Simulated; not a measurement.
`[CH3][SnH]([AlH2])[SiH3]` + `[NH2][AlH2]` → `[AlH2][NH][AlH2]` + `[CH3][SnH2][SiH3]` at 600 K and 1 bar (cleavage of the Al–Sn bond).

Computed with an electronic-structure code on PBE0-D4/def2-TZVP structures; ΔE is electronic, products minus reactants. CCSD(T)/CBS adds triple-zeta CCSD(T) − MP2 to the extrapolated MP2 energy (def2 sets, frozen cores). This one scheme is used for every species. def2 core potentials past Kr. For Sn outer-core shells are correlated without core-valence functions, which leaves a few kJ/mol of doubt a bond.

```csv
species,CCSD(T)/CBS energy (Eh),H − E (kJ/mol),S (J/(mol·K))
`[CH3][SnH]([AlH2])[SiH3]`,-788.57268,296.6,558.3
`[NH2][AlH2]`,-299.14566,138.4,304.9
`[AlH2][NH][AlH2]`,-541.78272,165.3,384.8
`[CH3][SnH2][SiH3]`,-545.95552,259.5,458.6
```

H − E and S are ideal-gas, rigid-rotor, harmonic terms from PBE0-D4/def2-TZVP, for one conformer and one mirror image of each species. 1 Eh = 2625.50 kJ/mol, R = 8.31446 J/(mol·K).

**Question.** By hand: ΔE, ΔH, ΔS and ΔG.

**Answer.** ΔE = (-541.78272) + (-545.95552) − (-788.57268) − (-299.14566) = -0.01990 Eh = -52.2 kJ/mol. Δ(H − E) = 165.3 + 259.5 − 296.6 − 138.4 = -10.2, so ΔH = -62.4 kJ/mol. ΔS = 384.8 + 458.6 − 558.3 − 304.9 = -19.8 J/(mol·K). ΔG = -62.4 − 600 × (-19.8)/1000 = -50.5 kJ/mol.

**Question.** By hand: the equilibrium constant, and the temperature at which ΔG would vanish if ΔH and ΔS stayed fixed.

**Answer.** log₁₀ K = −ΔG/(RT ln 10) = 4.4. ΔG = 0 at ΔH/ΔS = 3152 K, far beyond where these terms or the molecules hold.

ΔH outweighs TΔS. A doubt of 5 kJ/mol in ΔE shifts log₁₀ K by 0.4 here. Other conformers and mirror images would add mixing entropy, several J/(mol·K) or more a flexible species. Modes under 60 cm⁻¹, often nearly free rotors, make the harmonic entropy too high. These are equilibria of isolated gas molecules and say nothing of rates. Largest T1 diagnostic: 0.012 (customary marks: 0.02 for closed shells, 0.045 for open ones).

Wall times of runs on species here (6 to 13 atoms): PBE0-D4/def2-TZVP relaxation (4 runs), 10 to 50 s each; PBE0-D4/def2-TZVP vibrational analysis (4 runs), 46 s to 3.9 min each. They ran on 2 to 4 threads of Intel Xeon Platinum 8488C or Intel Xeon at 2.8 GHz (where recorded). Some hosts were shared, so the times are rough. The program was a development build.
